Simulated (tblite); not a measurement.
Species: C5H7ClF2O2.
Atom-mapped SMILES: `[CH3:1][C@@H:2]([Cl:3])[C@H:4]([C:5](=[O:6])[OH:7])[CH:8]([F:9])[F:10]` (hydrogens: H11, H12, H13 on C1; H14 on C2; H15 on C4; H16 on O7; H17 on C8)

Computed with GFN2-xTB (tblite), gas phase: L-BFGS steps from a force-field or distance-geometry start until the largest atomic force falls under 0.01 eV/Å.

Step 5: E = -991.6796 eV
```
atom  x, y, z in Å  |  force x, y, z in eV/Å
C1     -1.6472    1.0861   -0.6213   -0.052  -0.035   0.036
C2     -1.1184   -0.0474    0.2347    0.010  -0.193   0.102
Cl3    -1.5971   -1.6213   -0.4937    0.090   0.037  -0.014
C4      0.4054   -0.0028    0.4363   -0.038   0.047   0.118
C5      1.1837   -0.1419   -0.8606    0.087   0.262  -0.063
O6      1.5907   -1.1720   -1.3093   -0.022  -0.190  -0.058
O7      1.4019    1.0416   -1.4449   -0.093  -0.244   0.091
C8      0.9031   -1.0872    1.3994   -0.015   0.089   0.017
F9      2.1925   -0.8303    1.7278   -0.050  -0.017   0.000
F10     0.2100   -1.0462    2.5615    0.016  -0.035  -0.066
H11    -1.2951    1.0178   -1.6463    0.053  -0.029   0.007
H12    -1.3266    2.0339   -0.2016    0.003   0.099   0.000
H13    -2.7339    1.0519   -0.6278    0.010   0.024  -0.027
H14    -1.5925   -0.0326    1.2220    0.025   0.018  -0.037
H15     0.6467    0.9651    0.8865    0.020   0.077  -0.046
H16     1.9142    0.8987   -2.2566    0.022   0.120  -0.060
H17     0.8556   -2.1014    0.9839   -0.065  -0.027  -0.002
```

Step 6: E = -991.6837 eV
```
atom  x, y, z in Å  |  force x, y, z in eV/Å
C1     -1.6477    1.0867   -0.6201   -0.010  -0.038   0.045
C2     -1.1193   -0.0473    0.2384    0.019  -0.149   0.038
Cl3    -1.5892   -1.6190   -0.4945    0.052  -0.001  -0.023
C4      0.4033   -0.0019    0.4369    0.019   0.046   0.072
C5      1.1835   -0.1431   -0.8641    0.071   0.102   0.015
O6      1.5873   -1.1787   -1.3052   -0.033  -0.101  -0.065
O7      1.4032    1.0371   -1.4475   -0.075  -0.134   0.035
C8      0.9008   -1.0865    1.4006   -0.001   0.051  -0.011
F9      2.1900   -0.8318    1.7291   -0.018  -0.004  -0.004
F10     0.2112   -1.0494    2.5646   -0.011  -0.017  -0.075
H11    -1.2928    1.0163   -1.6449    0.042  -0.031   0.033
H12    -1.3246    2.0357   -0.2020   -0.028   0.062  -0.009
H13    -2.7340    1.0503   -0.6295    0.007   0.041  -0.019
H14    -1.5923   -0.0336    1.2256    0.009   0.018  -0.031
H15     0.6442    0.9669    0.8828    0.040   0.099  -0.019
H16     1.9162    0.9117   -2.2635   -0.016   0.055   0.016
H17     0.8533   -2.1013    0.9834   -0.068   0.002   0.005
```

Step 7: E = -991.6858 eV
```
atom  x, y, z in Å  |  force x, y, z in eV/Å
C1     -1.6478    1.0862   -0.6186    0.020  -0.025   0.036
C2     -1.1193   -0.0499    0.2405    0.025  -0.048  -0.010
Cl3    -1.5844   -1.6181   -0.4953    0.033  -0.036  -0.030
C4      0.4028   -0.0006    0.4382    0.056   0.039   0.017
C5      1.1849   -0.1436   -0.8652    0.031  -0.053   0.054
O6      1.5846   -1.1828   -1.3040   -0.044  -0.027  -0.042
O7      1.4027    1.0333   -1.4486   -0.048  -0.013  -0.005
C8      0.8998   -1.0855    1.4007    0.008   0.013  -0.021
F9      2.1885   -0.8325    1.7296    0.009   0.001  -0.003
F10     0.2115   -1.0512    2.5649   -0.033  -0.005  -0.052
H11    -1.2910    1.0150   -1.6436    0.032  -0.032   0.055
H12    -1.3242    2.0376   -0.2024   -0.043   0.011  -0.014
H13    -2.7341    1.0503   -0.6306    0.011   0.039  -0.012
H14    -1.5922   -0.0338    1.2269   -0.003   0.004  -0.010
H15     0.6437    0.9697    0.8807    0.039   0.091  -0.009
H16     1.9167    0.9189   -2.2663   -0.032   0.015   0.044
H17     0.8508   -2.1010    0.9833   -0.062   0.027   0.002
```

**Question.** Estimate the geometry and energy of step 8. (The exact step hangs on the optimiser's Hessian estimate; all steps are aligned on step 7, rigid shifts and turns removed.)

**Answer.** E = -991.6872 eV, largest force 0.126 eV/Å
```
atom  x, y, z in Å  |  force x, y, z in eV/Å
C1     -1.6474    1.0853   -0.6170    0.029  -0.009   0.019
C2     -1.1188   -0.0525    0.2415    0.029   0.038  -0.027
Cl3    -1.5813   -1.6183   -0.4964    0.027  -0.051  -0.032
C4      0.4037    0.0010    0.4395    0.061   0.027  -0.017
C5      1.1865   -0.1446   -0.8648   -0.008  -0.117   0.047
O6      1.5823   -1.1855   -1.3044   -0.044   0.013  -0.015
O7      1.4011    1.0307   -1.4489   -0.025   0.052  -0.018
C8      0.8995   -1.0845    1.4003    0.011  -0.007  -0.014
F9      2.1879   -0.8329    1.7299    0.025  -0.003   0.002
F10     0.2109   -1.0522    2.5637   -0.044   0.005  -0.022
H11    -1.2893    1.0136   -1.6418    0.027  -0.031   0.059
H12    -1.3249    2.0390   -0.2029   -0.043  -0.025  -0.011
H13    -2.7339    1.0512   -0.6315    0.017   0.027  -0.005
H14    -1.5921   -0.0338    1.2271   -0.005  -0.014   0.003
H15     0.6444    0.9731    0.8795    0.031   0.063  -0.010
H16     1.9163    0.9228   -2.2669   -0.039  -0.007   0.048
H17     0.8482   -2.1004    0.9833   -0.051   0.038  -0.008
```

The energy changes by -0.0014 eV. The first-order estimate −F·Δx gives -0.0019 eV and the mean of the old and new forces, exact on a quadratic surface, -0.0014 eV. The step makes an angle of 41° with the force vector and moves no atom by more than 0.004 Å.

The cost below is that of the whole relaxation. Hardware: Arm Neoverse V2, one thread (shared host). Cost: 0.64 s wall.
